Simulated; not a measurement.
Consider the silylene formation by 1,1-elimination: `C[SiH2][SiH](C)F` → `C[SiH2]F` + `C[SiH]`.

Computed with an electronic-structure code on PBE0-D4/def2-TZVP structures; ΔE is electronic, products minus reactants. CCSD(T)/CBS is the MP2 limit (def2-TZVPP, def2-QZVPP) plus CCSD(T) − MP2 in def2-TZVPP, frozen cores. This one scheme is used for every species. Functionals use def2-TZVPP. B3LYP here is the variant with VWN-RPA as its local correlation; programs differ in this. One conformer a species, not always the lowest.

```json
{"level": "revPBE-D4", "ΔE (kJ/mol)": "232.7"}
{"level": "B97M-V", "ΔE (kJ/mol)": "226.3"}
{"level": "B3LYP-D4", "ΔE (kJ/mol)": "222.4"}
{"level": "CAM-B3LYP-D4", "ΔE (kJ/mol)": "226.6"}
{"level": "ωB97X-V", "ΔE (kJ/mol)": "236.7"}
{"level": "PBE-QIDH", "ΔE (kJ/mol)": "240.9"}
{"level": "LC-ωPBE", "ΔE (kJ/mol)": "244.2"}
{"level": "HF/def2-QZVPP", "ΔE (kJ/mol)": "198.1"}
```

Task: What does CCSD(T)/CBS give? (Estimate.)

Result: Computed: +224.1 kJ/mol. The listed levels differ from it by 8.6, 2.2, -1.7, 2.5, 12.6, 16.8, 20.1, -26.0 kJ/mol.

Largest T1 diagnostic among the species: 0.012.

The D4 term adds +15.5 kJ/mol with B3LYP and +8.9 kJ/mol with PBE0; it sums over pairs of atoms, weighted by their polarisabilities, and B3LYP, whose exchange is more repulsive, gets the larger term. Leaving LDA and LC-ωPBE aside and taking each functional with its dispersion term where it has one, the values, not all of them listed here, spread over 33.1 kJ/mol, from BLYP-D4 to r2SCAN0-D4. LDA lies +30.1 kJ/mol from PBE without D4. In def2-TZVPP, CCSD(T) changes the Hartree–Fock value by +19.6 kJ/mol (the triples alone add +4.6 kJ/mol) and MP2 changes it by +31.9 kJ/mol.

CCSD(T)/CBS has its own doubt, a few kJ/mol and more with outer-core shells, so smaller differences from it don't rank the levels.

Wall times of runs on species here (6 to 14 atoms): BLYP-D4/def2-TZVPP single point (3 runs), 1 to 1.6 s each on 2 to 4 threads; CAM-B3LYP-D4/def2-TZVPP single point (3 runs), 1 to 2.4 s each on 2 to 4 threads; wB97X-V/def2-TZVPP single point (3 runs), 2.8 to 5.5 s each on 2 to 4 threads; CCSD(T)/def2-QZVPP single point, 3.9 min on 2 threads. They ran on AMD EPYC 7R13 or AMD EPYC 9R45 (where recorded). Some hosts were shared with other jobs. The program was a development build.
